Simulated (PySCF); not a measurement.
F5V, charge -1, doublet, geometry from GFN2-xTB (such geometries of metal compounds can be far from the true shape) (the multiplicity is a formal guess).

Here is a job for PySCF.
```python
from pyscf import gto, scf, dft

mol = gto.Mole()
mol.atom = '''
    V    -0.044001    0.016631    0.057167
    F     1.150695   -0.707214    1.225068
    F    -1.273355    0.753575   -1.065708
    F     0.308927    1.530622    0.649151
    F     1.021446   -0.386073   -1.327064
    F    -1.095265   -1.233412    0.372460
'''
mol.basis = 'aug-pcseg-1'
mol.charge = -1
mol.spin = 1
mol.verbose = 4
mol.build()

mf = dft.UKS(mol)
mf.xc = 'b3lyp'
mf = mf.density_fit(auxbasis='def2-universal-jkfit')
mf.kernel()
mf.analyze()
```

Problem. What does this run give for the nuclear repulsion energy, <S^2>?

Solution. 
```
Quantity                        Value
------------------------  -----------
nuclear repulsion energy  471.8179 Eh
<S^2>                           0.753
```

The nuclear repulsion energy follows from the geometry alone. <S^2> belongs to the state on which the SCF converged, which isn't shown to be the lowest.

Problem. Roughly what does it cost on one core?

Solution. around 18 core-seconds (rough).
